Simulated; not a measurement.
Reactions of `[NH2][Sn][F]`.

Gas-phase electronic energies from the program, PBE0-D4/def2-TZVP geometries. CBS: MP2 limit from def2 TZ/QZ plus the TZ coupled-cluster correction, frozen cores. This one scheme is used for every species. DFT in def2-TZVPP. def2 core potentials past Kr. For Sn outer-core shells are correlated without core-valence functions, which leaves a few kJ/mol of doubt a bond. One conformer a species, not always the lowest.

```tsv
reaction	CCSD(T)/CBS(def2) (kcal/mol)
`[NH2][Sn][F]` + CH₃SH → `C[S][Sn][F]` + NH₃	-13.2
`[NH2][Sn][F]` + `O[SiH3]` → `[F][Sn][O][SiH3]` + NH₃	-12.4
`[NH2][Sn][F]` + HCl → `[NH2][Sn][Cl]` + H–F	?
`[NH2][Sn][F]` + HCl → `[F][Sn][Cl]` + NH₃	-21.3
```

(1) Fill in the missing values. (Best estimate.)

Largest T1 diagnostic: 0.017, for `[NH2][Sn][F]`.

## Answers

(1) The program gave: `[NH2][Sn][F]` + HCl → `[NH2][Sn][Cl]` + H–F: -8.0 kcal/mol.

Wall times of runs on species here: PBE0-D4/def2-TZVP vibrational analysis (9 runs), 1.2 s to 2.3 min each. They ran on 2 to 4 threads of various AMD EPYC, Arm Neoverse and Intel Xeon processors (where recorded). Some shared hosts; development build.
